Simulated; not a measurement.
Values are calculated unless marked as measured or tabulated.
Charge is removed step by step from the 5d level of the lawrencium ion Lr26+, starting from [Xe] 4f14 5d9. Code: a radial shooting solver on a logarithmic mesh with Libxc functionals. Model: scalar-relativistic Kohn-Sham, BLYP, spin-unpolarised, spherical densities, point nucleus.

| removed (e) | E - E(0) (eV) | eigenvalue (eV) | E minus straight line (eV) |
|---|---|---|---|
| 0 | 0.000 | -773.44 | 0.000 |
| 0.125 | 96.878 | -777.86 | -1.941 |
| 0.25 | 194.31 | -782.29 | -3.329 |
| 0.375 | 292.29 | -786.73 | -4.163 |
| 0.5 | 390.83 | -791.17 | -4.443 |
| 0.625 | 489.93 | -795.62 | -4.167 |
| 0.75 | 589.58 | -800.08 | -3.335 |
| 0.875 | 689.78 | -804.54 | -1.946 |
| 1 | 790.55 | -809.00 | 0.000 |

Removing the whole electron costs 790.55 eV by Delta-SCF, against 773.44 eV from minus the eigenvalue at the starting occupation. Slater's transition state (half an electron removed) gives 791.17 eV. Integrating minus the eigenvalue over the occupation (Janak's theorem) gives 791.19 eV. In this scalar-relativistic scheme the density is built from large components alone, so the theorem holds only approximately. The mean slope of the eigenvalue, de/dn, is 35.6 eV per electron. Ionisation energy of Lr26+ in the NIST Atomic Spectra Database: 779 eV (theoretical).

Beside tabulated values, note that spin-unpolarised runs miss the spin-polarisation part of the exchange energy of open shells, and scalar-relativistic runs lack spin-orbit coupling.

Run times: 9 timed runs behind this needed 0.21 to 0.23 s of wall time each (median 0.22 s), on one thread (processor not recorded).
